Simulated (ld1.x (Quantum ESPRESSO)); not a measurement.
## Building the TM potential for strontium (Sr) (PBEsol, scalar-relativistic).

Sr (Z = 38), norm-conserving Troullier–Martins (Kleinman–Bylander form), made with ld1.x (Quantum ESPRESSO) 7.5 (PBEsol, scalar-relativistic). Core [Kr], reference 4d0 5s2 5p0. Waves: 5s (bound): rc 4.00 bohr; 4d (bound, empty): rc 2.90 bohr; 4f channel at 0.1 Ry: rc 3.00 bohr; 5p (bound, empty): rc 3.90 bohr. Local part: the p channel. Core correction: Bessel-smoothed model core inside 2.95 bohr.

All-electron outer shells of the reference configuration (PBEsol, scalar-relativistic, ld1.x):

```json
{"shell": "4s", "level (eV)": "-40.87", "outermost node (bohr)": "0.59", "outermost maximum (bohr)": "1.19"}
{"shell": "4p", "level (eV)": "-22.81", "outermost node (bohr)": "0.61", "outermost maximum (bohr)": "1.33"}
{"shell": "5s", "level (eV)": "-3.54", "outermost node (bohr)": "1.65", "outermost maximum (bohr)": "3.67"}
{"shell": "4d", "level (eV)": "-1.29", "outermost node (bohr)": "0.65", "outermost maximum (bohr)": "2.12"}
{"shell": "5p", "level (eV)": "-1.27", "outermost node (bohr)": "1.96", "outermost maximum (bohr)": "4.83"}
```

(1) Estimate the cutoffs (Ry, on a coarse ladder) from which the occupation-weighted sum of valence levels, in a spherical-Bessel basis at the reference potential, stays within 10 and 1 mRy of its value at 400 Ry.

(2) What does a ghost test show?

(3) Tests: 4d0 5s1 5p0; 4d0 5s1.5 5p0; 4d0 5s1 5p1; 4d1 5s1 5p0; 4d0 5s0 5p2; 4d0.5 5s1.5 5p0; 4d1 5s0 5p0. Which has the largest error in its energy relative to the reference configuration, and how large is it?

Results:

(1) 6 Ry and 8 Ry. The cutoffs count occupied waves only; the empty 4d level needs 15 Ry at the loose tolerance.

(2) No extra level below or beside the all-electron valence levels (s, d, f, p tested). The logarithmic derivative shows an extra or strongly shifted pseudo pole above the reference energy (s near 1.09 Ry).

(3) 4d1 5s0 5p0, with -52 meV (all-electron minus pseudo) on +7.63 eV.

Time and hardware: the calculation behind this took 2.9 s of wall time on one thread (processor not recorded).
